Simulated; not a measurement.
One composition, many first guesses: H2O3Si2. Multiplicity 1 throughout.

A. O1[SiH]2O[SiH]1O2
B. O=[Si]1O[Si@H]1O
C. O=[SiH][Si](=O)O

Task: From which guess does PBE0/def2-TZVP, restricted reach the lowest energy?

Result: A (final structure: same bonds, 2 H–Si and 6 O–Si; D3h). Its two Si atoms, held close by three O bridges from the start, are not counted as bonded.

```csv
,first stationary point,final structure,point group,ΔE (kcal/mol)
A,minimum,same bonds,D3h,0.0
B,minimum,same bonds,C1,19.4
C,very flat minimum,same bonds,Cs,45.6
```

ΔE is the electronic energy of the final structure above the lowest one found. Bonds are judged by distance (1.2 times the sum of covalent radii, 1.32 for bridging hydrogen, 1.5 where pieces are held stiffly; atoms across a flat four-ring of two O, N, S or halogen bridges, and doubly bridged s-block atoms, are not joined). An optimiser finds the nearest stationary point, so a lower structure may exist. Each isomer stands in the conformation that its start led to.
